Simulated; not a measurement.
Reaction (formal exchange of groups at the Si–O bond): `C=CO[Si](F)(F)F` + `C#CC` → `F[SiH](F)F` + `C#CCOC=C`

Calculated with an electronic-structure code (gas phase, PBE0-D4/def2-TZVP geometries, no zero-point term in ΔE). CCSD(T)/CBS is the MP2 limit (def2-TZVPP, def2-QZVPP) plus CCSD(T) − MP2 in def2-TZVPP, frozen cores. This one scheme is used for every species. Functionals use def2-TZVPP. B3LYP here is the variant with VWN-RPA as its local correlation; programs differ in this. One conformer a species, not always the lowest.

| level | ΔE (kJ/mol) | difference from CCSD(T)/CBS |
| --- | --- | --- |
| PBE-D4 | 173.9 | -15.6 |
| r2SCAN-D4 | 190.1 | 0.6 |
| PBE0-D4 | 184.0 | -5.5 |
| B3LYP-D4 | 187.4 | -2.1 |
| ωB97X-V | 183.7 | -5.8 |
| ωB97M-V | 188.4 | -1.1 |
| B2PLYP | 186.0 | -3.5 |
| PBE | 171.8 | -17.7 |
| PBE0 | 182.1 | -7.4 |
| B3LYP | 183.7 | -5.8 |
| HF/def2-TZVPP | 200.9 | 11.4 |
| MP2/def2-TZVPP | 188.2 | -1.3 |
| CCSD(T)/def2-TZVPP | 186.6 | -2.9 |
| MP2/def2-QZVPP | 190.3 | 0.8 |
| SCS-MP2/def2-QZVPP | 188.7 | -0.8 |
| HF/CBS(def2) | 202.2 | 12.7 |
| CCSD(T)/CBS | 189.5 | 0 |

Largest T1 diagnostic among the species: 0.013.

The D4 term adds +3.6 kJ/mol with B3LYP and +1.9 kJ/mol with PBE0; it sums over pairs of atoms, weighted by their polarisabilities, and B3LYP, whose exchange is more repulsive, gets the larger term. From PBE to PBE0 (25 % exact exchange), in def2-TZVPP and without D4, ΔE moves by +10.3 kJ/mol.

CCSD(T)/CBS has its own doubt, a few kJ/mol and more with outer-core shells, so smaller differences from it don't rank the levels.

Wall-clock times of runs on species here (5 to 12 atoms): PBE-D4/def2-TZVPP single point (4 runs), 0.7 to 5.5 s each; PBE0-D4/def2-TZVP vibrational analysis (3 runs), 21 s to 2.8 min each. They ran on 2 to 4 threads of AMD EPYC 7R13 or Arm Neoverse V1 (where recorded). Some hosts were shared, so the times are rough. The program was a development build.
